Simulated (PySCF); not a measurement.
Calculation: TPSSh-D3(BJ)/def2-TZVP // BP86-D3(BJ)/def2-SVP in PySCF. All species are isolated molecules in the gas phase. 

Reference species: [Nb(Cl)5] (neutral, multiplicity 1).

| Quantity | Result |
|---|---|
| coordination number | 5 |
| HOMO–LUMO gap | 3.69 eV |
| HOMO | -8.51 eV |
| mean distance from the central atom to its bonded neighbours | 2.309 Å |

Changed species: [Nb(Cl)2(CH3)3] (3 of 5 Cl replaced by CH3; the reference has 0 of 5 Cl replaced by CH3).

What does the change do to the coordination number, HOMO–LUMO gap, HOMO and mean distance from the central atom to its bonded neighbours?

the coordination number stays essentially unchanged; the HOMO–LUMO gap rises by 0.18 eV, to 3.87 eV; the HOMO rises by 1.23 eV, to -7.28 eV; the mean distance from the central atom to its bonded neighbours drops by 0.077 Å, to 2.232 Å.
